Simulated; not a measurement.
Cd XXIV, 25 electrons, occupied as [Ne] 3s2 3p5.75 3d7 4s0.25 (fractional occupations, a model configuration). Method: scalar-relativistic Kohn-Sham, PBE, spin-unpolarised, spherical densities, point nucleus; computed with a radial shooting solver on a logarithmic mesh with Libxc functionals.

Normalised radial functions P(r) = r R(r), r in bohr:

r,2s
0.002165,0.5023
0.003129,0.6747
0.004485,0.8804
0.006479,1.1166
0.009287,1.3377
0.01342,1.4772
0.01923,1.4042
0.02779,0.9503
0.03983,0.0202
0.05755,-1.3196
0.08249,-2.5203
0.1192,-2.8889
0.1708,-2.1337
0.2468,-0.9277
0.3538,-0.2106
0.5111,-0.0182
0.7326,-0.0005
1.059,0.0000
1.517,0.0000
2.192,0.0000

2s: eigenvalue -4760.6 eV, 1 radial node at r = 0.0401 bohr, <r> = 0.131 bohr, 90 % of the charge inside 0.203 bohr.

Timing: the run behind this needed 0.12 s (wall time) on one thread (processor not recorded).
